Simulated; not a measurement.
The numbers below are computed, except where a source is named.
Q: Excited configurations of Db+: one electron is placed in a higher orbital outside [Rn] 5f14 6d2 7s1. The ground configuration is [Rn] 5f14 6d2 7s2. Level of theory: scalar-relativistic Kohn-Sham, PBE, spin-polarised, spherical densities, finite nucleus; open shells are filled with parallel spins first (spin-orbit coupling, left out, can overturn this in heavy ions); Fermi nuclear charge, rms radius 5.96 fm (estimated from 0.836 A^(1/3) + 0.57 fm) (a radial shooting solver on a logarithmic mesh with Libxc functionals). Excitation = E - E(ground); binding = E(ion) - E, where the ion is the core of charge +2; n* = 2/sqrt(2 binding) in atomic units, and the quantum defect is n - n*.

| outer orbital | excitation (eV) | binding (eV) | n* | quantum defect | eigenvalue (eV) | <r> (bohr) |
|---|---|---|---|---|---|---|
| 6f | 12.244 | 3.823 | 3.773 | 2.227 | -2.620 | 7.796 |
| 7d | 10.729 | 5.338 | 3.193 | 3.807 | -3.956 | 6.668 |
| 7f | 13.405 | 2.661 | 4.522 | 2.478 | -1.995 | 13.27 |

Estimate the row for 7p.

A: excitation (eV) 5.463; binding (eV) 10.603; n* 2.266; quantum defect 4.734; eigenvalue (eV) -8.021; <r> (bohr) 3.909. The Delta-SCF ionisation energy is 16.067 eV (NIST Atomic Spectra Database: 14 eV, theoretical). Self-interaction in the functional shifts the binding energies and quantum defects, so they are the method's values and not measured ones. Open shells are spherical and high-spin; term and fine-structure splittings are not resolved. Spin-orbit splitting is averaged out at the scalar-relativistic level.

Run times: 6 timed runs behind this needed 0.35 to 1.1 s of wall time each (median 0.38 s), on one thread of Arm Neoverse V2. The hosts were shared with other jobs, which can slow a run.
